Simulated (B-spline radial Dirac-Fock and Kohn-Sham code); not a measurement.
## X-ray form factors of actinium in several charge states

Model: relativistic Hartree-Fock (Dirac-Fock) wave functions, averaged over the configuration. Program: a radial B-spline solver.

Configurations: Ac²¹⁺ [Xe] 4f14; Ac²²⁺ [Kr] 4d10 4f14 5s2 5p5; Ac²⁴⁺ [Kr] 4d10 4f14 5s2 5p3; Ac²⁵⁺ [Kr] 4d10 4f14 5s2 5p2; Ac²⁶⁺ [Kr] 4d10 4f14 5s2 5p1; Ac²⁷⁺ [Kr] 4d10 4f14 5s2. The first column is f₀ of Ac²¹⁺, the others are differences from it.

| s (Å⁻¹) | Ac²¹⁺ | Δ Ac²²⁺ | Δ Ac²⁴⁺ | Δ Ac²⁵⁺ | Δ Ac²⁶⁺ | Δ Ac²⁷⁺ |
| --- | --- | --- | --- | --- | --- | --- |
| 0 | 68.000 | -1.000 | -3.000 | -4.000 | -5.000 | -6.000 |
| 0.05 | 67.813 | -0.987 | -2.963 | -3.951 | -4.940 | -5.929 |
| 0.1 | 67.257 | -0.950 | -2.853 | -3.807 | -4.762 | -5.719 |
| 0.15 | 66.351 | -0.890 | -2.678 | -3.576 | -4.478 | -5.381 |
| 0.2 | 65.124 | -0.811 | -2.447 | -3.272 | -4.102 | -4.935 |
| 0.25 | 63.613 | -0.717 | -2.172 | -2.910 | -3.654 | -4.404 |
| 0.3 | 61.863 | -0.614 | -1.868 | -2.509 | -3.158 | -3.814 |
| 0.35 | 59.920 | -0.506 | -1.551 | -2.089 | -2.637 | -3.194 |
| 0.4 | 57.836 | -0.399 | -1.234 | -1.669 | -2.114 | -2.571 |
| 0.45 | 55.656 | -0.298 | -0.931 | -1.266 | -1.612 | -1.970 |
| 0.5 | 53.427 | -0.205 | -0.652 | -0.894 | -1.147 | -1.412 |
| 0.6 | 48.968 | -0.056 | -0.198 | -0.285 | -0.381 | -0.488 |
| 0.7 | 44.700 | +0.038 | +0.096 | +0.114 | +0.126 | +0.130 |
| 0.8 | 40.764 | +0.081 | +0.237 | +0.311 | +0.381 | +0.448 |
| 0.9 | 37.214 | +0.086 | +0.261 | +0.349 | +0.437 | +0.525 |
| 1 | 34.048 | +0.067 | +0.210 | +0.285 | +0.362 | +0.442 |
| 1.1 | 31.236 | +0.038 | +0.125 | +0.174 | +0.225 | +0.280 |
| 1.2 | 28.737 | +0.010 | +0.039 | +0.057 | +0.079 | +0.104 |
| 1.4 | 24.545 | -0.026 | -0.078 | -0.102 | -0.126 | -0.149 |
| 1.6 | 21.265 | -0.033 | -0.102 | -0.138 | -0.176 | -0.215 |

Values without a named source are computed, but for edge energies of neutral atoms, which are taken from tables.
